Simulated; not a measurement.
Saddle point of CH$_{6}$ClNSi, closed shell (CH₅N ([CH3][NH2]) + SiHCl ([SiH][Cl]) → CH₆ClNSi ([CH3][NH][SiH2][Cl]); bonds formed: Si1–H3; dative contacts that become bonds: Si1–N4; bonds broken: H3–N4), PBE0-D4/def2-TZVP structure:

Si1  (-0.641, 0.061, -1.565)
Cl2  (1.032, 0.101, -2.824)
H3  (-1.407, 0.878, -0.375)
N4  (-0.166, 0.556, 0.140)
C5  (0.363, -0.263, 1.228)
H6  (-0.832, -1.398, -1.300)
H7  (0.158, 1.516, 0.185)
H8  (-0.137, -1.230, 1.216)
H9  (0.192, 0.207, 2.198)
H10  (1.438, -0.428, 1.096)
(Å)

Energies are electronic, without zero-point energy. Barriers and step energies count from the start structure reached by relaxing down the imaginary mode; all methods use the PBE0-D4 structures, on which another method's saddle can fall below an end. Program: an electronic-structure code. Basis: def2-TZVPP, with def2-QZVPP for the basis limit. Cores are frozen in the correlated methods. B3LYP uses VWN-RPA correlation. Extrapolation: Hartree–Fock as exp(−7.88 √X), correlation as X^−2.97.

```csv
method,barrier (kJ/mol),step energy (kJ/mol)
SPW92,124.9,-116.0
PBE-D4,135.4,-117.2
BLYP-D4,145.9,-119.1
r2SCAN-D4,140.4,-137.7
B97M-V,155.2,-128.1
PBE0-D4,?,-127.8
B3LYP-D4,160.6,-128.9
r2SCAN0-D4,?,-140.8
BHLYP-D4,185.1,-140.7
CAM-B3LYP-D4,167.4,-137.5
wB97X-V,?,-139.4
wB97M-V,172.4,-126.4
B2PLYP,159.7,-137.2
PBE-QIDH,165.3,-140.3
RPA on PBE,166.2,-124.8
HF,222.5,-157.2
MP2,159.3,-142.4
CCSD,180.6,-134.4
CCSD(T),168.9,-131.1
```

(1) Fill in the withheld barriers. (Judge from chemistry; the value comes from the calculation.)

T1 diagnostic: at most 0.013. The restricted Hartree–Fock reference is unstable towards an unrestricted one at one or more of these structures.

Results:

(1) The calculation gives: PBE0-D4 155.7; wB97X-V 169.6; r2SCAN0-D4 158.4 kJ/mol. Each is the energy of the saddle less that of the start structure, by the same method.

For comparison, the barrier by CCSD(T) at an estimated basis limit (MP2 extrapolated from triple and quadruple zeta, plus CCSD(T) − MP2 in triple zeta) is 166.3 kJ/mol.

Losses and insertions of silylenes and their heavier kin drive the gas-phase chemistry of silicon and germanium vapour deposition.

Labels in which every atom is bracketed show which atoms are joined, not bond orders.

For scale, one of the runs: CCSD(T)/def2-TZVPP, 230 basis functions, launched by `dft run in.yaml --threads 4 --pin off --events-out ev --progress --plain --max-ram 9574MiB`. The run took 79 s on 4 CPU threads of an Arm Neoverse V1 (shared host), with 3.8 GiB of host memory at its peak.
